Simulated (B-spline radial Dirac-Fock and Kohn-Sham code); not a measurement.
The computed values come from a radial finite-basis atomic code: ΔSCF Dirac-Fock with Breit, self-energy and vacuum polarisation, finite nucleus, configuration average. No correlation.

Q: An atom or ion in its tabulated ground configuration has these computed binding energies (the last is its least bound level). Which is it?

```csv
level,binding energy (eV)
1s,160582.8
2p3/2,26636.4
3p1/2,11389.0
3d3/2,8974.7
4p1/2,5278.4
4p3/2,4696.2
4d,4334.4
```

A: Rf⁶³⁺: Z = 104 with 41 electrons, [Kr] 4d5. The hydrogen-like estimate √(E/Ry) = 108.6 for the K level lies 4.6 above Z (screening lowers it, relativity raises it); the outermost level, at 4334.4 eV, fixes the charge.

Q: An atom or ion in its tabulated ground configuration has these computed binding energies (the last is its least bound level). Which is it?

```
level  binding energy (eV)
    K             168603.5
   L1              41733.9
 L2,3              36065.1
```

A: Rf⁹⁵⁺: Z = 104 with 9 electrons, [He] 2s2 2p5. The hydrogen-like estimate √(E/Ry) = 111.3 for the K level lies 7.3 above Z (screening lowers it, relativity raises it); the outermost level, at 36065.1 eV, fixes the charge.
